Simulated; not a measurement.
Isolated molecules relaxed with PBE0-D4/def2-TZVP; ΔE leaves out vibrations. CCSD(T)/CBS adds triple-zeta CCSD(T) − MP2 to the extrapolated MP2 energy (def2 sets, frozen cores). DFT in def2-TZVPP. For Br outer-core shells are correlated without core-valence functions, which leaves a few kJ/mol of doubt a bond. Scalar relativity is left out up to krypton. Each species was taken in one conformer, which may not be the lowest.

Consider the cleavage of the Si–Si bond: `N=C=C[SiH2][SiH3]` + `O[Si]Br` → `[SiH3]O[Si]Br` + `N=C=C[SiH3]`.

`N=C=C[SiH2][SiH3]`:

Cartesian coordinates in Å:
```
N 1.188 0.773 2.895
C 1.035 0.889 1.695
C 0.866 0.878 0.399
Si -0.765 0.413 -0.349
Si -0.554 -1.528 -1.642
H 1.018 1.589 3.475
H 1.718 1.135 -0.223
H -1.736 0.195 0.757
H -1.273 1.517 -1.212
H -0.152 -2.677 -0.788
H 0.491 -1.327 -2.684
H -1.837 -1.858 -2.321
```

`O[Si]Br`:

Z-matrix (Å, degrees):
```
O
Si 1 1.636
H 1 0.963 2 120.7
Br 2 2.289 1 101.2 3 0.0
```

`[SiH3]O[Si]Br`:

```xyz
7

Si   -0.094    0.157   -0.923
O     0.943   -0.456    0.225
Si    1.130   -0.739    1.815
Br   -0.846    0.053    2.666
H    -1.365   -0.603   -0.900
H    -0.343    1.592   -0.648
H     0.575   -0.004   -2.235
```

`N=C=C[SiH3]`:

```xyz
9

N    -2.152   -0.911   -0.671
C    -1.112   -0.745   -0.066
C    -0.047   -0.455    0.634
Si    1.095    0.902    0.113
H    -2.154   -1.578   -1.437
H     0.142   -1.043    1.527
H     0.577    1.500   -1.143
H     1.185    1.951    1.163
H     2.468    0.378   -0.120
```

Task: Is it downhill or uphill in electronic energy at CCSD(T)/CBS, and by how much? (An estimate is asked.)

Result: Computed: Downhill: ΔE = -97.4 kJ/mol.

Task: What do these levels give: LDA (SPW92), B97M-V, ωB97X-V, B2PLYP, PBE-QIDH, PBE, PBE0, LC-ωPBE, HF/def2-SVP, MP2/def2-SVP, HF/def2-QZVPP, MP2/CBS(def2)? (An estimate is asked.)

Result: the program gave: LDA (SPW92) -70.8, B97M-V -89.6, ωB97X-V -93.7, B2PLYP -100.4, PBE-QIDH -91.3, PBE -69.0, PBE0 -77.2, LC-ωPBE -85.3, HF/def2-SVP -115.0, MP2/def2-SVP -99.3, HF/def2-QZVPP -124.3, MP2/CBS(def2) -104.3 kJ/mol.

Largest T1 diagnostic among the species: 0.015.

From PBE to PBE0 (25 % exact exchange), in def2-TZVPP and without D4, ΔE moves by −8.2 kJ/mol. In def2-TZVPP, CCSD(T) changes the Hartree–Fock value by +24.5 kJ/mol (the triples alone add +3.3 kJ/mol) and MP2 changes it by +17.6 kJ/mol.

Wall-clock times of runs on species here (4 to 12 atoms): LC-wPBE/def2-TZVPP single point (2 runs), 2 to 2.9 s each; CCSD(T)/def2-SVP single point (4 runs), 2.8 to 7.5 s each; wB97X-V/def2-TZVPP single point (4 runs), 4.5 to 21 s each; MP2/def2-QZVPP single point (4 runs), 15 to 44 s each; PBE0-D4/def2-TZVP relaxation (4 runs), 38 to 75 s each; PBE0-D4/def2-TZVP vibrational analysis (4 runs), 99 s to 2.8 min each. They ran on 2 to 4 threads of Arm Neoverse V1 or Intel Xeon 6975P-C (where recorded). Some hosts were shared, so the times are rough. The program was a development build.
